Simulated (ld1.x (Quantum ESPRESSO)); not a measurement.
**chlorine: PAW pseudisation with PBEsol, scalar-relativistic reference atom.**

ld1.x (Quantum ESPRESSO) 7.5 input, shortened:

```
&input
   title='Cl', zed=17., rel=1, dft='PBESOL', iswitch=3,
   config='[Ne] 3s1.5 3p5.5 3d-2'
 /
 &inputp
   pseudotype=3, lpaw=.true., tm=.true., lloc=-1, rcloc=0.90,
   nlcc=.true., new_core_ps=.true.,
   which_augfun='PSQ', rmatch_augfun_nc=.true.
 /
6
3S  1  0   1.50   0.00  0.80  1.10  0.0
3S  1  0   0.00  -0.85  0.80  1.10  0.0
3P  2  1   5.50   0.00  0.85  1.10  0.0
3P  2  1   0.00   0.30  0.85  1.10  0.0
3D  3  2  -2.00   0.45  0.90  1.00  0.0
3D  3  2  -2.00   1.05  0.90  1.00  0.0
 &test
   configts(1)='3s1.5 3p5.5'
 /
```

All-electron outer shells of the reference configuration (PBEsol, scalar-relativistic, ld1.x):

| shell | level (eV) | outermost node (bohr) | outermost maximum (bohr) |
| --- | --- | --- | --- |
| 2s | -252.88 | 0.12 | 0.36 |
| 2p | -192.10 | – | 0.30 |
| 3s | -20.95 | 0.56 | 1.27 |
| 3p | -8.84 | 0.53 | 1.43 |

Question: Does this generation succeed?

Answer: No. ld1.x (Quantum ESPRESSO) 7.5 stopped with "compute_chi: n is too large": near the origin the numerical χ = (ε − T − V_loc)φ did not join its small-r series within 0.05 bohr.

Cost: the calculation behind this lasted 0.07 s of wall time on one thread (processor not recorded).
